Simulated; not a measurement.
The nobelium ion No4+, 98 electrons, occupied as [Rn] 5f12 (the NIST ground configuration).

Calculated with a radial shooting solver on a logarithmic mesh with Libxc functionals: Dirac Kohn-Sham, BP86, spin-unpolarised, spherical densities, point nucleus; open shells are shared between the two j in proportion to 2j + 1.

Energy parts (eV):
total: -1001706.24
kinetic: 1320834.56
electron-nucleus: -2669560.54
Hartree: 362961.00
exchange-correlation: -15941.26

Orbitals (lengths in bohr, moments of r in powers of bohr; r(90%) holds 90 % of the orbital's charge):
| orbital | occ. | eigenvalue (eV) | <1/r> | r(90%) |
|---|---|---|---|---|
| 1s1/2 | 2 | -150063.3 | 151.4 | 0.0217 |
| 2s1/2 | 2 | -29229.09 | 39.23 | 0.0762 |
| 2p1/2 | 2 | -28254.35 | 39.00 | 0.0654 |
| 2p3/2 | 4 | -21752.63 | 25.71 | 0.0810 |
| 3s1/2 | 2 | -7644.289 | 14.02 | 0.185 |
| 3p1/2 | 2 | -7205.606 | 13.87 | 0.178 |
| 3p3/2 | 4 | -5667.156 | 10.34 | 0.207 |
| 3d3/2 | 4 | -5010.882 | 10.24 | 0.184 |
| 3d5/2 | 6 | -4720.906 | 9.621 | 0.191 |
| 4s1/2 | 2 | -2093.079 | 5.999 | 0.386 |
| 4p1/2 | 2 | -1890.489 | 5.870 | 0.387 |
| 4p3/2 | 4 | -1469.120 | 4.663 | 0.441 |
| 4d3/2 | 4 | -1159.520 | 4.491 | 0.442 |
| 4d5/2 | 6 | -1085.836 | 4.271 | 0.457 |
| 4f5/2 | 6 | -677.9912 | 4.038 | 0.448 |
| 4f7/2 | 8 | -657.2782 | 3.956 | 0.455 |
| 5s1/2 | 2 | -521.9037 | 2.731 | 0.768 |
| 5p1/2 | 2 | -437.6726 | 2.612 | 0.796 |
| 5p3/2 | 4 | -326.4371 | 2.147 | 0.913 |
| 5d3/2 | 4 | -205.6120 | 1.930 | 1.01 |
| 5d5/2 | 6 | -189.2467 | 1.841 | 1.05 |
| 6s1/2 | 2 | -110.3077 | 1.153 | 1.67 |
| 6p1/2 | 2 | -84.2153 | 1.035 | 1.85 |
| 6p3/2 | 4 | -65.3050 | 0.8452 | 2.18 |
| 5f5/2 | 5.14286 | -55.0261 | 1.368 | 1.51 |
| 5f7/2 | 6.85714 | -52.4367 | 1.330 | 1.55 |

The highest occupied level is 5f7/2 at -52.437 eV. Summed over all electrons, <r^2> = 43.61 bohr^2, which gives a Langevin (diamagnetic) susceptibility term of -34.5 x 10^-6 cm^3/mol.

The calculation behind this took 0.3 s (wall time) on one thread (processor not recorded).
